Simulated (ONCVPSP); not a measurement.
**Building the ONCV potential for Tm (PBE, scalar-relativistic).**

Input for ONCVPSP 4.0.1:

```
# ATOM AND REFERENCE CONFIGURATION
# atsym  z   nc   nv     iexc    psfile
  Tm 69.00   10    4        4      upf
#
#   n    l    f
    1    0    2.00
    2    0    2.00
    2    1    6.00
    3    0    2.00
    3    1    6.00
    3    2   10.00
    4    0    2.00
    4    1    6.00
    4    2   10.00
    4    3   13.00
    5    0    2.00
    5    1    6.00
    6    0    1.50
    6    1    0.50
#
# PSEUDOPOTENTIAL AND OPTIMIZATION
# lmax
    2
#
#   l,   rc,      ep,       ncon, nbas, qcut
    0    1.80    0.00    5    9    5.40
    1    2.85    0.00    4    7    4.80
    2    2.85    0.23    3    6    3.80
#
# LOCAL POTENTIAL
# lloc, lpopt,  rc(5),   dvloc0
    4    3    1.75    1.00
#
# VANDERBILT-KLEINMAN-BYLANDER PROJECTORs
# l, nproj, debl
    0    2    0.90
    1    2    0.50
    2    1    2.30
#
# MODEL CORE CHARGE
# icmod, fcfact, rcfact
    3    4.00    1.65
#
# LOG DERIVATIVE ANALYSIS
# epsh1, epsh2, depsh
   -3.00    5.00    0.02
#
# OUTPUT GRID
# rlmax, drl
    6.00    0.01
#
# TEST CONFIGURATIONS
# ncnf
    4
# nvcnf
#   n    l    f
    4
    5    0    2.00
    5    1    6.00
    6    0    2.00
    6    1    0.00
#
    4
    5    0    2.00
    5    1    6.00
    6    0    1.00
    6    1    0.00
#
    4
    5    0    2.00
    5    1    6.00
    6    0    0.00
    6    1    0.00
#
    4
    5    0    2.00
    5    1    6.00
    6    0    1.00
    6    1    1.00
#
```

Command:

```bash
oncvpsp.x < Tm.dat > Tm.out
```

Resulting log (shortened: citation, most of the input echo, consistency checks and plot data are left out):

```
ONCVPSP  (Optimized Norm-Conservinng Vanderbilt PSeudopotential)
scalar-relativistic version 4.0.1

#   n    l    f        energy (Ha)
    1    0    2.00    -2.1789654E+03
    2    0    2.00    -3.6764533E+02
    2    1    6.00    -3.2457878E+02
    3    0    2.00    -8.2648463E+01
    3    1    6.00    -6.9609901E+01
    3    2   10.00    -5.3525130E+01
    4    0    2.00    -1.6303820E+01
    4    1    6.00    -1.2020541E+01
    4    2   10.00    -6.3354769E+00
    4    3   13.00    -1.4286899E-01
    5    0    2.00    -1.9918231E+00
    5    1    6.00    -1.0186969E+00
    6    0    1.50    -1.5939254E-01
    6    1    0.50    -5.4301067E-02

Reference configufation results
  iterations    50
  all-electron total energy (Ha)   -1.35674187D+04

Begin loop to  construct optimized pseudo wave functions
and semi-local pseudopoentials for all angular momenta

Calculating optimized projector #   1

 for l=   0

    Fraction of norm inside rc  0.906896
    Optimizing pswf for qcut=   5.41 a_B^-1,  ecut=  14.64 Ha
    Residual kinetic energy error=  1.25D-03 Ha

    Energy error per electron        Cutoff
         Ha          eV             Ha
         0.01000     0.27211       10.98
         0.00100     0.02721       15.68
         0.00010     0.00272       62.98
         0.00001     0.00027       73.78

Calculating optimized projector #   2

 for l=   0

    Fraction of norm inside rc  0.038418
    Optimizing pswf for qcut=   5.41 a_B^-1,  ecut=  14.64 Ha
    Residual kinetic energy error=  2.88D-04 Ha

    Energy error per electron        Cutoff
         Ha          eV             Ha
         0.01000     0.27211        7.34
         0.00100     0.02721       12.63
         0.00010     0.00272       21.34
         0.00001     0.00027       49.84

Calculating optimized projector #   1

 for l=   1

    Fraction of norm inside rc  0.981193
    Optimizing pswf for qcut=   4.81 a_B^-1,  ecut=  11.55 Ha
    Residual kinetic energy error=  1.16D-06 Ha

    Energy error per electron        Cutoff
         Ha          eV             Ha
         0.01000     0.27211        6.19
         0.00100     0.02721        7.99
         0.00010     0.00272        9.30
         0.00001     0.00027       10.74

Calculating optimized projector #   2

 for l=   1

    Fraction of norm inside rc  0.054173
    Optimizing pswf for qcut=   4.81 a_B^-1,  ecut=  11.55 Ha
    Residual kinetic energy error=  1.18D-07 Ha

    Energy error per electron        Cutoff
         Ha          eV             Ha
         0.01000     0.27211        3.78
         0.00100     0.02721        6.09
         0.00010     0.00272        7.93
         0.00001     0.00027        9.33

WARNING wellstate: localized bound state found for n= 5 l= 2
WARNING this state with energy -0.04922361
WARNING will be used for the first projector

Calculating optimized projector #   1

 for l=   2

    Fraction of norm inside rc  0.453950
    Optimizing pswf for qcut=   3.80 a_B^-1,  ecut=   7.20 Ha
    Residual kinetic energy error=  1.73D-04 Ha

    Energy error per electron        Cutoff
         Ha          eV             Ha
         0.01000     0.27211        4.64
         0.00100     0.02721        6.18
         0.00010     0.00272        8.32
         0.00001     0.00027       21.92

Construct Vanderbilt / Kleinmman-Bylander projectors

B matrix Hermiticity error, ll=   0
   1   2    1.6425E-04

  Orthonormal projector coefficients  4.9047E+00 -4.8093E-01

B matrix Hermiticity error, ll=   1
   1   2    4.4526E-05

  Orthonormal projector coefficients  7.5971E-01 -2.0898E-01

Model core correction analysis
  based on d2Exc/dn_idn_j

d2excae - all-electron derivatives

   -2.612840D-02   -2.266749D-02   -1.491955D-03   -6.484655D-04
   -2.266743D-02   -2.340541D-02   -2.936570D-03   -7.443752D-04
   -1.491433D-03   -2.935336D-03   -2.824790D-02   -2.072489D-02
   -6.484081D-04   -7.439265D-04   -2.071094D-02   -2.804588D-02

d2excps - pseudofunction derivatives with no core correction

   -4.424058D-02   -3.378792D-02   -2.726058D-03   -1.101631D-03
   -3.378934D-02   -3.153995D-02   -3.907169D-03   -1.007238D-03
   -2.725567D-03   -3.905592D-03   -2.991606D-02   -2.132437D-02
   -1.101682D-03   -1.006793D-03   -2.130775D-02   -2.850330D-02

rms 2nd derivative error    6.377542E-03

rmatch, rhocmatch    1.1311    5.2141

Teter function model core charge with specified parameters

d2excps - pseudofunction derivatives with core correction

   -2.364228D-02   -1.972936D-02   -1.633809D-03   -6.091461D-04
   -1.972936D-02   -1.972523D-02   -2.966481D-03   -6.539660D-04
   -1.633373D-03   -2.965456D-03   -2.829870D-02   -2.096775D-02
   -6.090733D-04   -6.535036D-04   -2.095188D-02   -2.841039D-02

rms 2nd derivative error    1.526913E-03

Pseudoatom total energy  -35.027306

Diagnostic tests using Vanderbilt-Kleinman-Bylander pseudopotentials
  1 or more projectors used as specified by nproj input data

   l    rcore       rmatch      e in        delta e   norm test  slope test

   0   1.8035445   1.8583040  -1.9918231  -0.0000009   1.0001710   1.0001694
   0   1.8035445   1.8583040  -0.1593925   0.0000023   1.0000349   1.0000312

   1   2.8587184   2.9455153  -1.0186969   0.0000007   1.0001020   1.0000972
   1   2.8587184   2.9455153  -0.0543011   0.0000004   1.0000118   1.0000098

   2   2.8587184   2.9455153  -0.0492236  -0.0000178   0.9999453   0.9994155

 Testing for bound ghosts
   n   l    E NL Schr. Eq   E Basis Diag.   E Cutoff

   1   0       -1.991824       -1.991822    107.66
   2   0       -0.159390       -0.081422    107.66

   2   1       -1.018696       -1.018694     27.55
   3   1       -0.054301       -0.032154     27.55

   3   2       -0.049241       -0.044443     14.89

 Testing for highly-localized positive-energy ghosts
       l    <radius>/rc     E Basis Diag.   E Cutoff

Test configuration 0

   n   l     f        eae           eps        diff
   1   0  2.0000-2178.96537568
   2   0  2.0000 -367.64533100
   2   1  6.0000 -324.57878294
   3   0  2.0000  -82.64846283
   3   1  6.0000  -69.60990148
   3   2 10.0000  -53.52513042
   4   0  2.0000  -16.30382007
   4   1  6.0000  -12.02054117
   4   2 10.0000   -6.33547685
   4   3 13.0000   -0.14286899
   5   0  2.0000   -1.99182309   -1.99182402   -9.30D-07
   5   1  6.0000   -1.01869693   -1.01869619    7.33D-07
   6   0  1.5000   -0.15939254   -0.15939028    2.26D-06
   6   1  0.5000   -0.05430107   -0.05430066    4.10D-07

    Total energies and differences
      AE_ref= -1.35674187D+04  AE_tst= -1.35674187D+04  dif=  0.00D+00
      PS_ref= -3.50273063D+01  PS_tst= -3.50273063D+01  dif=  5.26D-13
      PSP excitation error= -5.26D-13

Test configuration 1

   n   l     f        eae           eps        diff
   1   0  2.0000-2178.93609947
   2   0  2.0000 -367.61628985
   2   1  6.0000 -324.54971349
   3   0  2.0000  -82.61978265
   3   1  6.0000  -69.58121505
   3   2 10.0000  -53.49640534
   4   0  2.0000  -16.27494387
   4   1  6.0000  -11.99159863
   4   2 10.0000   -6.30644257
   4   3 13.0000   -0.11362534
   5   0  2.0000   -1.96153229   -1.95906645    2.47D-03
   5   1  6.0000   -0.98861819   -0.98665698    1.96D-03
   6   0  2.0000   -0.14239114   -0.14202638    3.65D-04

    Total energies and differences
      AE_ref= -1.35674187D+04  AE_tst= -1.35674707D+04  dif= -5.19D-02
      PS_ref= -3.50273063D+01  PS_tst= -3.50787868D+01  dif= -5.15D-02
      PSP excitation error= -4.36D-04

Test configuration 2

   n   l     f        eae           eps        diff
   1   0  2.0000-2179.18145025
   2   0  2.0000 -367.86067234
   2   1  6.0000 -324.79423569
   3   0  2.0000  -82.86282491
   3   1  6.0000  -69.82428369
   3   2 10.0000  -53.73959894
   4   0  2.0000  -16.51851293
   4   1  6.0000  -12.23538089
   4   2 10.0000   -6.55051365
   4   3 13.0000   -0.35825179
   5   0  2.0000   -2.20891240   -2.21460323   -5.69D-03
   5   1  6.0000   -1.23549232   -1.24014182   -4.65D-03
   6   0  1.0000   -0.33684283   -0.33741667   -5.74D-04

    Total energies and differences
      AE_ref= -1.35674187D+04  AE_tst= -1.35672322D+04  dif=  1.87D-01
      PS_ref= -3.50273063D+01  PS_tst= -3.48413836D+01  dif=  1.86D-01
      PSP excitation error=  5.79D-04

Test configuration 3

   n   l     f        eae           eps        diff
   1   0  2.0000-2179.47041479
   2   0  2.0000 -368.14770883
   2   1  6.0000 -325.08147354
   3   0  2.0000  -83.14768073
   3   1  6.0000  -70.10917674
   3   2 10.0000  -54.02468626
   4   0  2.0000  -16.80419009
   4   1  6.0000  -12.52137679
   4   2 10.0000   -6.83692581
   4   3 13.0000   -0.64510349
   5   0  2.0000   -2.49923713   -2.51816227   -1.89D-02
   5   1  6.0000   -1.52370586   -1.53921553   -1.55D-02

    Total energies and differences
      AE_ref= -1.35674187D+04  AE_tst= -1.35667874D+04  dif=  6.31D-01
      PS_ref= -3.50273063D+01  PS_tst= -3.43949661D+01  dif=  6.32D-01
      PSP excitation error= -9.43D-04

Test configuration 4

   n   l     f        eae           eps        diff
   1   0  2.0000-2178.99299843
   2   0  2.0000 -367.67268179
   2   1  6.0000 -324.60615886
   3   0  2.0000  -82.67544553
   3   1  6.0000  -69.63688987
   3   2 10.0000  -53.55215788
   4   0  2.0000  -16.33100677
   4   1  6.0000  -12.04779480
   4   2 10.0000   -6.36282246
   4   3 13.0000   -0.17040928
   5   0  2.0000   -2.02040630   -2.02291248   -2.51D-03
   5   1  6.0000   -1.04699355   -1.04899012   -2.00D-03
   6   0  1.0000   -0.17456325   -0.17497805   -4.15D-04
   6   1  1.0000   -0.06584530   -0.06597708   -1.32D-04

    Total energies and differences
      AE_ref= -1.35674187D+04  AE_tst= -1.35673650D+04  dif=  5.37D-02
      PS_ref= -3.50273063D+01  PS_tst= -3.49737654D+01  dif=  5.35D-02
      PSP excitation error=  1.66D-04
```

The run took about 5.4 s on one core of a shared server CPU.
